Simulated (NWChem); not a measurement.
```csv
,SMILES,formula,geometry optimised at
A,O[Si@]1(Cl)OC=N1,CH2ClNO2Si,B3LYP/6-31G* (spherical d)
B,[F][Zn][O][SiH3],ZnSiH3OF,PBE0/def2-SVP
C,[NH2][Be][F],BeNH2F,PBE0-D3(BJ)/def2-TZVP
D,[Al]([OH])([OH])[CH3],CH5AlO2,PBE0/def2-SVP
```

Task: Rank by lowest singlet excitation energy, lowest first, as NWChem gives it at Hartree-Fock/def2-SVP, CIS. Flexible species stand in one conformer each, which need not be the lowest.

Result: A (6.55 eV), C (6.98 eV), B (7.65 eV), D (8.92 eV)
